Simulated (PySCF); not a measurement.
# Computed structure and properties of [La(H2CO)2]3+

System: [La(H2CO)2]3+ (singlet); start: displaced along the imaginary mode (D2). Method: PySCF 2.14.0, RKS B3LYP, La lcecp-1-SVP with ECP46, O def2-SVP, C def2-SVP, H def2-SVP; non-relativistic Hamiltonian with scalar-relativistic core potentials where named; density fitting; no spin-orbit coupling.

Input of the relaxation:

```python
mol = gto.M(atom='''
La    -0.00000    -0.00000    -0.00000
O     -0.00000    -0.00000     2.32209
C     -0.00000    -0.00000     3.57546
H      0.96137     0.25000     4.13001
H     -0.96137    -0.25000     4.13001
O      0.00000     0.00000    -2.32209
C      0.00000     0.00000    -3.57546
H      0.96137    -0.25000    -4.13001
H     -0.96137     0.25000    -4.13001''',
    basis={'La': 'lcecp-1-SVP', 'O': 'def2-SVP', 'C': 'def2-SVP', 'H': 'def2-SVP'},
    ecp={'La': 'lcecp-1-SVP'},
    charge=3, spin=0)
mf = dft.RKS(mol, xc='B3LYP')
mf.grids.atom_grid = (50, 194)  # f atoms: unpruned, at least (60, 302)
mf = mf.density_fit()  # fitting sets: La AutoAux, O def2-universal-JKFIT, C def2-universal-JKFIT, H def2-universal-JKFIT
mf.conv_tol = 1e-08; mf.max_cycle = 55
mf.kernel(dm0)  # dm0: converged density of the start geometry
# quasi-Newton relaxation in Cartesian coordinates to a largest gradient under 0.00045 Eh/bohr, steps kept in the point group
```

Run from Python with OMP_NUM_THREADS=2; the lines above give its settings. Where DIIS fails, smearing, a level shift and second-order steps follow.
It took 75 s on 2 threads of Arm Neoverse V1, on a shared host, from the converged density of the start.

Course of the relaxation:

```json
{"step": "0", "energy above end (eV)": "0.0734", "largest force component within the symmetry (eV/Å)": "0.776"}
{"step": "1", "energy above end (eV)": "0.0206", "largest force component within the symmetry (eV/Å)": "0.076"}
{"step": "2", "energy above end (eV)": "0.0185", "largest force component within the symmetry (eV/Å)": "0.051"}
{"step": "3", "energy above end (eV)": "0.0168", "largest force component within the symmetry (eV/Å)": "0.134"}
{"step": "4", "energy above end (eV)": "0.0153", "largest force component within the symmetry (eV/Å)": "0.193"}
{"step": "5", "energy above end (eV)": "0.0121", "largest force component within the symmetry (eV/Å)": "0.147"}
{"step": "6", "energy above end (eV)": "0.0080", "largest force component within the symmetry (eV/Å)": "0.077"}
{"step": "7", "energy above end (eV)": "0.0046", "largest force component within the symmetry (eV/Å)": "0.019"}
{"step": "8", "energy above end (eV)": "0.0044", "largest force component within the symmetry (eV/Å)": "0.142"}
{"step": "9", "energy above end (eV)": "0.0023", "largest force component within the symmetry (eV/Å)": "0.029"}
{"step": "10", "energy above end (eV)": "0.0010", "largest force component within the symmetry (eV/Å)": "0.033"}
{"step": "11", "energy above end (eV)": "0.0004", "largest force component within the symmetry (eV/Å)": "0.042"}
{"step": "12", "energy above end (eV)": "0.0001", "largest force component within the symmetry (eV/Å)": "0.011"}
{"step": "13", "energy above end (eV)": "0.0000", "largest force component within the symmetry (eV/Å)": "0.013"}
{"step": "14", "energy above end (eV)": "0.0000", "largest force component within the symmetry (eV/Å)": "0.002"}
```

Relaxed geometry (D2d):

```xyz
9

La    0.0000    0.0000    0.0000
O     0.0000    0.0000    2.3215
C     0.0000    0.0000    3.5743
H     0.6843    0.6757    4.1287
H    -0.6843   -0.6757    4.1287
O     0.0000    0.0000   -2.3215
C     0.0000    0.0000   -3.5743
H     0.6843   -0.6757   -4.1287
H    -0.6843    0.6757   -4.1287
```

| contact | Å |
| --- | --- |
| La1–O2 (H2CO) | 2.321 |
| La1–O6 (H2CO) | 2.321 |

On the finer grid (75, 302):

```
HOMO                                                          : -22.16 eV
LUMO                                                          : -17.19 eV
Dipole about the centre of mass                               : 0.00 D
Set of Mulliken populations of La1 outside the core potential : s 2.05, p 6.09, d 0.59, f 0.05
D3(BJ) dispersion energy (not in the energies)                : -0.315 eV
```

```tsv
atom	Mulliken (e)	Löwdin (e)	spin (e)
La1	2.23	1.99	0.00
O2	-0.39	-0.15	0.00
C3	0.36	0.45	0.00
H4	0.21	0.10	0.00
H5	0.21	0.10	0.00
O6	-0.39	-0.15	0.00
C7	0.36	0.45	0.00
H8	0.21	0.10	0.00
H9	0.21	0.10	0.00
```

The large-core potential holds the 4f shell empty.

On the grid (50, 194), as all that follows. Harmonic modes: 2 unstable but soft, so probably a saddle point, though modes this soft are near the noise (counted below −25 cm⁻¹); lowest -34 cm⁻¹ (negative: unstable), highest 3155 cm⁻¹, zero-point energy 1.562 eV.

Taking off one H2CO (charge 0, singlet; the rest: singlet) in vacuum, both parts rigid, costs 4.15 eV; the small basis without counterpoise inflates it. Parting with an electron moved from the ligand to the metal can be far cheaper, even downhill.

Rigid scan of H2CO along the line from its metal:

```tsv
distance to O2 (Å)	energy (eV)
2.02	0.772
2.12	0.295
2.22	0.064
2.32	0.000
2.42	0.048
2.52	0.168
2.72	0.516
```

One start shape was tried, so this needn't be the lowest isomer.
